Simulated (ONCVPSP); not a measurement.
# LDA (Perdew-Wang 92) ONCV dataset for Os, scalar-relativistic all-electron reference.

ONCVPSP 4.0.1 was run on this input:

```
# ATOM AND REFERENCE CONFIGURATION
# atsym  z   nc   nv     iexc    psfile
  Os 76.00   12    1  -001012      upf
#
#   n    l    f
    1    0    2.00
    2    0    2.00
    2    1    6.00
    3    0    2.00
    3    1    6.00
    3    2   10.00
    4    0    2.00
    4    1    6.00
    4    2   10.00
    4    3   14.00
    5    0    2.00
    5    1    6.00
    5    2    6.00
#
# PSEUDOPOTENTIAL AND OPTIMIZATION
# lmax
    2
#
#   l,   rc,      ep,       ncon, nbas, qcut
    0    1.30    0.46    4    7    5.40
    1    1.55    0.09    4    8    5.20
    2    1.30    0.00    3    7    6.30
#
# LOCAL POTENTIAL
# lloc, lpopt,  rc(5),   dvloc0
    2    5    1.30    0.00
#
# VANDERBILT-KLEINMAN-BYLANDER PROJECTORs
# l, nproj, debl
    0    2    0.90
    1    2    1.60
    2    0    3.00
#
# MODEL CORE CHARGE
# icmod, fcfact, rcfact
    0    0.00    0.00
#
# LOG DERIVATIVE ANALYSIS
# epsh1, epsh2, depsh
   -2.00    5.00    0.02
#
# OUTPUT GRID
# rlmax, drl
    6.00    0.01
#
# TEST CONFIGURATIONS
# ncnf
    4
# nvcnf
#   n    l    f
    2
    5    2    6.00
    6    0    2.00
#
    2
    5    2    6.00
    6    0    1.00
#
    1
    5    2    5.00
#
    2
    5    2    6.00
    6    1    2.00
#
```

Command:

```bash
oncvpsp.x < Os.dat > Os.out
```

Output (shortened: citation, most of the input echo, consistency checks and plot data are left out):

```
ONCVPSP  (Optimized Norm-Conservinng Vanderbilt PSeudopotential)
scalar-relativistic version 4.0.1

#   n    l    f        energy (Ha)
    1    0    2.00    -2.7134682E+03
    2    0    2.00    -4.7314418E+02
    2    1    6.00    -4.1220486E+02
    3    0    2.00    -1.1057849E+02
    3    1    6.00    -9.2689410E+01
    3    2   10.00    -7.2678045E+01
    4    0    2.00    -2.3812029E+01
    4    1    6.00    -1.7942694E+01
    4    2   10.00    -1.0657189E+01
    4    3   14.00    -2.5565335E+00
    5    0    2.00    -4.0094912E+00
    5    1    6.00    -2.5112376E+00
    5    2    6.00    -8.5362412E-01

Reference configufation results
  iterations    23
  all-electron total energy (Ha)   -1.72430195D+04

Begin loop to  construct optimized pseudo wave functions
and semi-local pseudopoentials for all angular momenta

   Wellstate for l =  0  n =  7
     eigenvalue =   0.4600
     asymptotic potential =   0.9600
     half-point radius =  3.0893

   Wellstate for l =  0  n =  8
     eigenvalue =   1.3600
     asymptotic potential =   1.8600
     half-point radius =  3.9392

Calculating optimized projector #   1

 for l=   0

    Fraction of norm inside rc  0.029519
    Optimizing pswf for qcut=   5.39 a_B^-1,  ecut=  14.55 Ha
    Residual kinetic energy error=  2.45D-01 Ha
 ERROR pspot:  first pseudo wave function has node,          program will stop
 ERROR pspot: try changing psp parameters for this l
```

The run stopped because the optimised pseudo-wave of the first projector has a node, so the radial equation cannot be inverted for a potential.

The run took about 0.4 s on one core of a shared server CPU.
